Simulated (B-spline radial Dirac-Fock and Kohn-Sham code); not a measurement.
# The L3-M45M45 Auger spectrum of Bk

System: the Bk atom, configuration 1s2 2s2 2p6 3s2 3p6 3d10 4s2 4p6 4d10 4f14 5s2 5p6 5d10 5f10 6s2 6p6 7s1 (an excited configuration).

Method: Dirac-Fock ΔSCF + Breit + QED. Computed with a radial B-spline solver. The two-hole levels come from diagonalising the Coulomb interaction among the jj configurations; intensities are independent-particle Coulomb rates. Kinetic energies are from the vacuum level. No correlation. Open outer shells are spectators and are not coupled to the holes.

| kinetic energy (eV) | J | leading jj holes (weight) | leading LS term (weight) | intensity (%) |
| --- | --- | --- | --- | --- |
| 10595.2 | 0 | M4M4 (1.00) | ³P0 (0.55) | 0.5 |
| 10627.6 | 2 | M4M4 (1.00) | ³F2 (0.64) | 2.7 |
| 10841.9 | 4 | M4M5 (1.00) | ¹G4 (0.83) | 47.2 |
| 10843.0 | 1 | M4M5 (1.00) | ³P1 (1.00) | 0.5 |
| 10849.2 | 2 | M4M5 (1.00) | ³P2 (0.51) | 6.1 |
| 10862.5 | 3 | M4M5 (1.00) | ³F3 (1.00) | 8.0 |
| 11046.5 | 0 | M5M5 (1.00) | ¹S0 (0.55) | 1.5 |
| 11074.3 | 2 | M5M5 (1.00) | ¹D2 (0.49) | 7.8 |
| 11085.8 | 4 | M5M5 (1.00) | ³F4 (0.83) | 25.8 |

The strongest line, by its leading LS label ¹G4, lies at 10841.9 eV. The mean weight of the leading component is 1.00 in jj and 0.71 in LS coupling, so jj labels describe these levels better.
